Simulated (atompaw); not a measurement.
# vanadium (V): PAW (atompaw) pseudisation with PBE, scalar-relativistic reference atom.

- Element: V (Z = 23)
- Generator: atompaw 4.2.0.5
- Type: PAW
- Functional: PBE
- Relativity: scalar-relativistic
- Frozen core: [Ar]
- Valence charge: 5
- Reference configuration: 3d3.5 4s1.5 4p0
- Partial waves: 4s (bound): rc 2.30 bohr; 4s channel at 0.2 Ry: rc 3.00 bohr; 4p (bound, empty): rc 3.00 bohr; 4p channel at 0.25 Ry: rc 3.00 bohr; 3d (bound): rc 1.15 bohr; 3d channel at 2.55 Ry: rc 1.15 bohr
- Local potential: troulliermartins scheme with l = 3 at 0 Ry, radius 2.70 bohr
- Core correction: smooth core density matched at 1.50 bohr
- Augmentation charge: gaussian compensation charge, radius 2.25 bohr; PAW radius 3.00 bohr; waves and projectors: custom polynom2 7 10 vanderbiltortho

All-electron outer shells of the reference configuration (PBE, scalar-relativistic, ld1.x):

```tsv
shell	level (eV)	outermost node (bohr)	outermost maximum (bohr)
3s	-68.18	0.38	0.82
3p	-42.07	0.35	0.85
4s	-4.24	1.18	2.83
3d	-3.61	–	0.91
4p	-1.22	1.31	3.87
```

(1) Does the generator finish with these settings?

Answers

(1) No. atompaw 4.2.0.5 stopped with "atompaw: The overlap operator has at least one negative eigenvalue!": the overlap operator built from these waves and projectors is not positive definite.

Time and hardware: the atompaw run behind this lasted 3.3 s of wall time on one thread (processor not recorded).
